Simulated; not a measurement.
Reactions of FGeH5OSSi (`[OH][GeH]([F])[S][SiH3]`).

Calculated with an electronic-structure code (gas phase, PBE0-D4/def2-TZVP geometries, no zero-point term in ΔE). CBS: MP2 limit from def2 TZ/QZ plus the TZ coupled-cluster correction, frozen cores. This one scheme is used for every species, atoms too. DFT in def2-TZVPP. No spin–orbit coupling; open shells (•) take unrestricted orbitals. Spin–orbit coupling would lower the free atoms: a little for F, O, S, Si; clearly for Ge. Bonds to Ge are less sure, by a few kJ/mol each and by 10 to 20 or more in all where they break to atoms, as the def2 sets lack core-valence functions. Scalar relativity is left out up to krypton. One conformer a species, not always the lowest.

| reaction | CCSD(T)/CBS(def2) (kJ/mol) |
| --- | --- |
| `[OH][GeH]([F])[S][SiH3]` → F• + Ge• + 5 H• + O• + S• + Si• | 3245 |
| `[OH][GeH]([F])[S][SiH3]` + NH₃ → `[NH2][GeH]([OH])[F]` + `[SiH3]S` | 35 |
| `[OH][GeH]([F])[S][SiH3]` + `C#CO` → `C#CO[SiH3]` + `[OH][GeH]([F])[SH]` | -27 |
| `[OH][GeH]([F])[S][SiH3]` + `FC1CO1` → `F[C@H]1O[C@H]1[SiH3]` + `[OH][GeH]([F])[SH]` | 72 |
| `[OH][GeH]([F])[S][SiH3]` + `B[Si](O)(F)Cl` → `B[Si](F)(Cl)O[SiH3]` + `[OH][GeH]([F])[SH]` | ? |
| `[OH][GeH]([F])[S][SiH3]` + H–F → `[OH][GeH]([F])[F]` + `[SiH3]S` | ? |
| `[OH][GeH]([F])[S][SiH3]` + H₂ → `[OH][GeH2][F]` + `[SiH3]S` | 44 |
| `[OH][GeH]([F])[S][SiH3]` + `[CH3][AlH][OH]` → `[CH3][AlH][O][SiH3]` + `[OH][GeH]([F])[SH]` | ? |
| `[OH][GeH]([F])[S][SiH3]` + `[OH][Ge][F]` → `[F][Ge][O][SiH3]` + `[OH][GeH]([F])[SH]` | -34 |
| `[OH][GeH]([F])[S][SiH3]` + CH₄ → `[CH3][GeH]([OH])[F]` + `[SiH3]S` | 62 |

(1) Fill in the missing values. (Best estimate.)

Largest T1 diagnostic: 0.015, for `[OH][Ge][F]`.

Results:

(1) The program gave: `[OH][GeH]([F])[S][SiH3]` + `B[Si](O)(F)Cl` → `B[Si](F)(Cl)O[SiH3]` + `[OH][GeH]([F])[SH]`: -40.4 kJ/mol; `[OH][GeH]([F])[S][SiH3]` + H–F → `[OH][GeH]([F])[F]` + `[SiH3]S`: -10.0 kJ/mol; `[OH][GeH]([F])[S][SiH3]` + `[CH3][AlH][OH]` → `[CH3][AlH][O][SiH3]` + `[OH][GeH]([F])[SH]`: -44.6 kJ/mol.

Wall times of runs on species here (2 to 11 atoms): PBE0-D4/def2-TZVPP single point (21 runs), 0.05 to 6 s each on 2 to 4 threads; PBE0-D4/def2-TZVP relaxation (21 runs), 0.15 s to 3.1 min each on 2 to 4 threads; CCSD(T)/def2-TZVPP single point (21 runs), 0.1 s to 5.9 min each on 2 to 4 threads, plus one NVIDIA H100 GPU for 2 of the runs; PBE0-D4/def2-TZVP vibrational analysis (18 runs), 0.15 s to 3.6 min each on 2 to 4 threads. They ran on various AMD EPYC and Arm Neoverse processors (where recorded). Some hosts and some GPUs were shared, so the times are rough. The program was a development build.
